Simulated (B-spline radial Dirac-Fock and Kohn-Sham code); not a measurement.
Po²⁺: photoemission with 6320 eV photons

System: Po²⁺, [Xe] 4f14 5d10 6s2 6p2.

Level of theory: the independent-particle Dirac-Slater model, thresholds from Dirac-Fock; a radial atomic solver. The asymmetry parameter β is from the dipole term alone. Kinetic energies are from the vacuum level. Open shells are spread statistically over j, without multiplet splitting.

The last column is dσ/dΩ = σ/(4π) · [1 − (β/2) P₂(cos θ)] at θ = 0° from the beam of unpolarised light.

```
subshell  electrons  binding (eV)  kinetic (eV)  σ (kb)     β  dσ/dΩ (kb/sr)
      3s          2        4188.9        2131.1    10.0  1.87         0.0507
   3p1/2          2        3877.1        2442.9    14.6  1.53          0.271
   3p3/2          4        3326.1        2993.9    29.9  1.61          0.464
   3d3/2          4        2822.8        3497.2    28.0  1.28          0.805
   3d5/2          6        2708.3        3611.7       ?     ?              ?
      4s          2        1022.6        5297.4    3.07  1.89         0.0130
   4p1/2          2         886.1        5433.9    3.87  1.68         0.0493
   4p3/2          4         748.4        5571.6    7.29  1.75         0.0723
   4d3/2          4         526.8        5793.2    5.31  1.38          0.130
   4d5/2          6         501.1        5818.9    7.03  1.28          0.203
   4f5/2          6         210.6        6109.4    1.09  0.90         0.0479
   4f7/2          8         204.9        6115.1    1.34  0.87         0.0604
      5s          2         210.7        6109.3   0.718  1.90        0.00294
   5p1/2          2         160.7        6159.3   0.803  1.69        0.00976
   5p3/2          4         133.7        6186.3    1.45  1.77         0.0133
   5d3/2          4         60.58        6259.4   0.748  1.39         0.0181
   5d5/2          6         57.14        6262.9   0.973  1.27         0.0281
      6s          2         37.64        6282.4   0.117  1.90       0.000476
   6p1/2       0.67         27.24        6292.8  0.0345  1.70       0.000416
   6p3/2       1.33         23.99        6296.0  0.0585  1.77       0.000532
```

Question: What are σ and β for 3d5/2?

Answer: σ = 37.3 kb, the largest of all subshells and 24 % of the total, and β = 1.24, which gives dσ/dΩ = 1.13 kb/sr.

Run: 6.4 s of CPU time on 1 thread of Intel(R) Xeon(R) 6975P-C (shared host), peak memory 0.48 GiB.

Values without a named source are computed, but for edge energies of neutral atoms, which are taken from tables.
